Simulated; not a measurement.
Saddle point of CH6GaNS, singlet (CH₆GaNS ([CH3][Ga]([NH2])[SH]) → CH₃GaS ([CH3][Ga][S]) + NH₃ (still joined by a long Ga–N bond); bonds formed: N2–H4; bonds broken: S3–H4; bonds weakened to dative contacts: Ga1–N2), PBE0-D4/def2-TZVP structure:

```xyz
10
angstrom
Ga -0.5660 0.0485 -0.0271
N 0.7009 -0.2505 -1.5171
S -2.1093 -0.0018 -1.5023
H -0.6157 -0.2054 -2.0589
C -0.0673 0.2369 1.8453
H 1.3387 0.4921 -1.7819
H 1.2052 -1.1286 -1.5753
H 0.3617 -0.6994 2.2086
H -0.9345 0.4886 2.4556
H 0.6863 1.0196 1.9532
```

Energies are electronic, without zero-point energy. Barriers and step energies count from the start structure reached by relaxing down the imaginary mode; all methods use the PBE0-D4 structures, on which another method's saddle can fall below an end. Basis: def2-TZVPP, with def2-QZVPP for the basis limit; cores frozen in the correlated methods. Filled d shells of the heavier atoms are correlated. The def2 sets are not built for correlating such inner shells, so the correlated values are less sure here. B3LYP uses VWN-RPA correlation. Extrapolation: Hartree–Fock as exp(−7.88 √X), correlation as X^−2.97.

```json
{"method": "SPW92", "barrier (kcal/mol)": "17.81", "step energy (kcal/mol)": "6.06"}
{"method": "PBE-D4", "barrier (kcal/mol)": "21.42", "step energy (kcal/mol)": "5.40"}
{"method": "BLYP-D4", "barrier (kcal/mol)": "24.55", "step energy (kcal/mol)": "5.57"}
{"method": "r2SCAN-D4", "barrier (kcal/mol)": "24.62", "step energy (kcal/mol)": "6.74"}
{"method": "B97M-V", "barrier (kcal/mol)": "?", "step energy (kcal/mol)": "5.68"}
{"method": "PBE0-D4", "barrier (kcal/mol)": "25.48", "step energy (kcal/mol)": "7.06"}
{"method": "B3LYP-D4", "barrier (kcal/mol)": "27.68", "step energy (kcal/mol)": "7.04"}
{"method": "r2SCAN0-D4", "barrier (kcal/mol)": "27.35", "step energy (kcal/mol)": "7.69"}
{"method": "BHLYP-D4", "barrier (kcal/mol)": "32.50", "step energy (kcal/mol)": "8.81"}
{"method": "CAM-B3LYP-D4", "barrier (kcal/mol)": "30.09", "step energy (kcal/mol)": "9.36"}
{"method": "wB97X-V", "barrier (kcal/mol)": "30.51", "step energy (kcal/mol)": "9.98"}
{"method": "wB97M-V", "barrier (kcal/mol)": "29.21", "step energy (kcal/mol)": "8.28"}
{"method": "B2PLYP", "barrier (kcal/mol)": "28.18", "step energy (kcal/mol)": "7.41"}
{"method": "PBE-QIDH", "barrier (kcal/mol)": "?", "step energy (kcal/mol)": "8.30"}
{"method": "RPA on PBE", "barrier (kcal/mol)": "28.92", "step energy (kcal/mol)": "8.69"}
{"method": "HF", "barrier (kcal/mol)": "41.27", "step energy (kcal/mol)": "10.35"}
{"method": "MP2", "barrier (kcal/mol)": "?", "step energy (kcal/mol)": "8.22"}
{"method": "CCSD", "barrier (kcal/mol)": "32.06", "step energy (kcal/mol)": "9.55"}
{"method": "CCSD(T)", "barrier (kcal/mol)": "29.28", "step energy (kcal/mol)": "8.43"}
```

**Question.** Fill in the withheld barriers. (An estimate is asked for; the value comes from the calculation.)

**Answer.** Computed: PBE-QIDH 27.99; MP2 27.55; B97M-V 26.55 kcal/mol. Each is the energy of the saddle less that of the start structure, by the same method.

For comparison, the barrier by CCSD(T) at an estimated basis limit (MP2 extrapolated from triple and quadruple zeta, plus CCSD(T) − MP2 in triple zeta) is 29.06 kcal/mol.

No T1 diagnostic of these runs exceeds 0.015.

Labels in which every atom is bracketed show which atoms are joined, not bond orders.

For scale, one of the runs: CCSD(T)/def2-TZVPP, 236 basis functions, launched by `dft run in.yaml --threads 4 --pin off --events-out ev --progress --plain --max-ram 9574MiB`. The run took 3.1 min on 4 CPU threads of an Intel Xeon (shared host), with 4.2 GiB of host memory at its peak.
